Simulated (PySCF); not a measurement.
Constitutional and geometric isomers with formula C3H8Si. Gas-phase values, no solvent. One relaxed conformer stands for each flexible species; it need not be the lowest. Strings in code marks are SMILES.

Quantity: vertical ionisation energy (energy after one electron is removed minus that of the parent at the parent's geometry), in eV.

Case: `C[C@@H]1C[SiH2]1`. Geometry of `C[C@@H]1C[SiH2]1` (neutral, multiplicity 1, Å):

```xyz
12

C      1.3516    -0.7187    -0.0512
C      0.1313    -0.2556    -0.8053
C     -0.3292     1.2017    -0.5996
Si    -1.5313    -0.0724    -0.0058
H      2.2645    -0.2807    -0.4696
H      1.4524    -1.8058    -0.0832
H      1.3033    -0.4255     1.0013
H      0.1149    -0.5670    -1.8477
H     -0.5496     1.7791    -1.4915
H      0.2292     1.7680     0.1406
H     -1.6495    -0.3092     1.4493
H     -2.7656    -0.3301    -0.7782
```

Problem. Predict the vertical ionisation energy (energy after one electron is removed minus that of the parent at the parent's geometry) from PBE0-D3(BJ)/def2-TZVP (PySCF).

Solution. 8.73 eV.
